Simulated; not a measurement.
The berkelium ion Bk34+, 63 electrons, occupied as [Kr] 4d10 4f14 5s2 5p1 (the NIST ground configuration). Method: Dirac Kohn-Sham, exchange-only PBE, spin-unpolarised, spherical densities, finite nucleus; open shells fill j = l - 1/2 first; Fermi nuclear charge, rms radius 5.82 fm (estimated from 0.836 A^(1/3) + 0.57 fm); computed with a radial shooting solver on a logarithmic mesh with Libxc functionals.

Normalised radial functions P(r) = r R(r) (large component), r in bohr:

```
   r/bohr * 5s1/2, o 5p3/2 (the largest magnitude, 1.63, reaches the edge; | marks zero, & curves that meet)
 0.001287                             o   *
 0.001676                             o   *
 0.002165                             o    *
  0.00282                             o    *
 0.003642                             |o    *
 0.004743                             |o    *
 0.006127                             | o   *
 0.007978                             |  o *
  0.01039                             |  *o
  0.01342                             *    o
  0.01747                          *  |      o
  0.02257                       *     |       o
  0.02939                     *       |       o
  0.03796                     *       |      o
  0.04943                         *   |   o
  0.06437                           o |  *
  0.08315                    o        |         *
   0.1083                 o           |           *
   0.1399                      o      |   *
   0.1821                   *         |    o
   0.2352            *                |              o
   0.3063                      *      |            o
   0.3989                        o    |             *
   0.5152       o                     |                          *
   0.6709    o                        |                      *
   0.8667              o              |          *
    1.128                        o    | *
    1.458                            o*
    1.898                             &
```

5s1/2: eigenvalue -1300.4 eV, 4 radial nodes at r = 0.0140, 0.0583, 0.151, 0.338 bohr, <r> = 0.556 bohr, 90 % of the charge inside 0.775 bohr. 5p3/2 (empty): eigenvalue -1118.6 eV, 3 radial nodes at r = 0.0583, 0.163, 0.376 bohr, <r> = 0.617 bohr, 90 % of the charge inside 0.862 bohr.

Cost: the run behind this took 0.13 s (wall time) on one thread (processor not recorded).
